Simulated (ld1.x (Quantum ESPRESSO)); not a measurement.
## Cm, RRKJ: configuration errors across variants

curium (Cm), norm-conserving RRKJ (Kleinman–Bylander form), made with ld1.x (Quantum ESPRESSO) 7.5 (BP86, fully relativistic). Core [Xe] 4f14 5d10, reference 5f8 6s2 6p6 6d0 7s2 7p0. Waves: 6p (bound): rc 2.90 bohr; 6d (bound, empty): rc 3.55 bohr; 5f (bound): rc 1.15 bohr; 6s (bound): rc 1.35 bohr. Local part: the s channel. Core correction: none. rho0 = 0.01.

Open shells are filled in proportion to 2j + 1 (rel_dist='average').

Occupied shells without a wave of their own: 7s. They enter only through the test configuration that unscreens the potential.

All-electron excitation energies from the reference (eV): (1) 5f7 6s2 6p6 6d1 7s2 7p0 3.176; (2) 5f7 6s2 6p6 6d1 7s1 7p0 10.509; (3) 5f7 6s2 6p6 6d1 7s0 7p0 23.498; (4) 5f7 6s2 6p6 6d1.5 7s1.5 7p0 4.452; (5) 5f7 6s2 6p5 6d1 7s2 7p0 35.089; (6) 5f6 6s2 6p6 6d1 7s2 7p0 15.565; (7) 5f7 6s2 6p6 6d0 7s2 7p0 8.547.

For the base: The 7s level has no wave, so the channel is fitted at the deeper level alone: the likely source of the large errors.

4 further variants failed, have other tests or another functional or relativity, and are left out.

Errors AE − PS in meV (a dash: test not solved or not reliable):

```tsv
change	(1)	(2)	(3)	(4)	(5)	(6)	(7)	bound ghosts
base	-21	-118	-263	-79	-121	-6.0	+37	not determined
wave 5f (bound): rc 1.15 bohr becomes 5f (bound): rc 1.08 bohr	-23	-119	-264	-80	-121	-11	+36	not determined
wave 6d (bound): rc 3.55 bohr becomes 6d (bound): rc 4.76 bohr	-160	-338	-643	-261	-592	-552	+37	not determined
```

Question: Give the same row for: all radii scaled by about 1.10 (s 1.48, p 3.20, d 3.90, f 1.26 bohr).

Answer: -45, -167, -356, -115, -166, -87, +41; bound ghosts: not determined.

Run times: 3 timed runs behind this needed 5.4 to 8.9 s of wall time each, on one thread (processor not recorded).
